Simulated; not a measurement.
Values are calculated unless marked as measured or tabulated.
Species: Rf I. Configuration: [Rn] 5f14 6d2 7s2 (the NIST ground configuration). Level of theory: scalar-relativistic Kohn-Sham, OLYP, spin-unpolarised, spherical densities, finite nucleus; Fermi nuclear charge, rms radius 5.95 fm (estimated from 0.836 A^(1/3) + 0.57 fm) (a radial shooting solver on a logarithmic mesh with Libxc functionals).

X-ray form factor f0, the Fourier transform of the density (f0(0) = 104):

| sin(theta)/lambda (1/angstrom) | f0 (electrons) |
|---|---|
| 0.05 | 102.458 |
| 0.1 | 98.725 |
| 0.15 | 94.118 |
| 0.2 | 89.283 |
| 0.25 | 84.438 |
| 0.3 | 79.695 |
| 0.4 | 70.889 |
| 0.5 | 63.372 |
| 0.6 | 57.156 |
| 0.8 | 47.709 |
| 1 | 40.910 |
| 1.25 | 34.601 |
| 1.5 | 29.608 |
| 2 | 21.776 |

Time and hardware: the calculation behind this took 0.27 s of wall time on one thread (processor not recorded).
